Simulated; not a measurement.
```yaml
crystal:
  periodic: [false, false, false]
  atoms:
    - {symbol: Pr, position_ang: [0.044021, -0.053533, -0.348118]}
    - {symbol: C, position_ang: [2.384020, 0.028225, 0.332541]}
    - {symbol: Si, position_ang: [3.200758, 0.180127, -0.931832]}
    - {symbol: H, position_ang: [2.420690, 1.061783, 0.904588]}
    - {symbol: H, position_ang: [2.492734, -0.757545, 1.151760]}
    - {symbol: H, position_ang: [2.164086, 0.033746, -1.705180]}
    - {symbol: H, position_ang: [3.712075, 1.196854, -1.823131]}
    - {symbol: H, position_ang: [3.647791, -1.208030, -1.677734]}
    - {symbol: C, position_ang: [-1.061004, 2.171529, 0.331185]}
    - {symbol: Si, position_ang: [-1.370141, 2.613040, 1.782097]}
    - {symbol: H, position_ang: [-0.702916, 2.744775, -0.771475]}
    - {symbol: H, position_ang: [-2.327935, 1.652575, -0.393493]}
    - {symbol: H, position_ang: [-1.911289, 1.253625, 2.896668]}
    - {symbol: H, position_ang: [-0.100736, 2.963333, 2.426110]}
    - {symbol: H, position_ang: [-2.496196, 4.003526, 1.825328]}
    - {symbol: C, position_ang: [-1.379011, -2.026096, 0.368390]}
    - {symbol: Si, position_ang: [-1.499211, -2.728088, -1.238415]}
    - {symbol: H, position_ang: [-0.998227, -2.855259, 1.105254]}
    - {symbol: H, position_ang: [-2.056424, -1.838098, 0.645996]}
    - {symbol: H, position_ang: [-2.831172, -2.608174, -1.949252]}
    - {symbol: H, position_ang: [-0.970993, -1.585912, -2.200100]}
    - {symbol: H, position_ang: [-0.543564, -3.721634, -1.545825]}
basis:
  gaussian: {orbitals: def2-mTZVP}
magnetization: {spin_polarized: true, initial_magnetization: 2}
hamiltonian: {xc: {name: PBE}}
scf: {omitted_lower_state_checks: [starts]}
```

```sh
$ dft run in.yaml --threads 4 --pin off --events-out ev --progress --plain --max-ram 6963MiB
```

Shortened log:

```
Functional definition: PBE
2520 factors; their error is unknown
mean field evaluation 1: about -40914.0226 eV, gradient 1.5e2 eV
mean field evaluation 2: about -36505.8592 eV, gradient 1.3e3 eV
mean field evaluation 4: about -37676.6050 eV, gradient 1.2e3 eV
mean field evaluation 8: about -41024.8810 eV, gradient 5.7e0 eV
mean field evaluation 16: about -41025.3445 eV, gradient 3.2e-1 eV
mean field evaluation 32: about -41025.3087 eV, gradient 1.8e-5 eV
mean field -41025.30874155 eV, -1507.6522882988 hartree, gradient 3.4e-6 eV, S^2 2.034128; 0 other end points of the search recorded, 0 dependent functions left out
reference -41025.30882229 eV, -1507.6522912662 hartree; 54, 52 occupied and 183, 185 virtual orbitals, 2520 factors
Total energy: -41025.30882229 eV, -1507.6522912662 hartree
Checks for a lower state left out: starts
```

Run time 80 s (4 threads of Intel Xeon on a shared host), peak host memory 1.2 GiB.

In the def2 sets Pr takes a core potential; there is no spin–orbit coupling. With an open 4f shell the SCF may have ended on a state above the lowest.
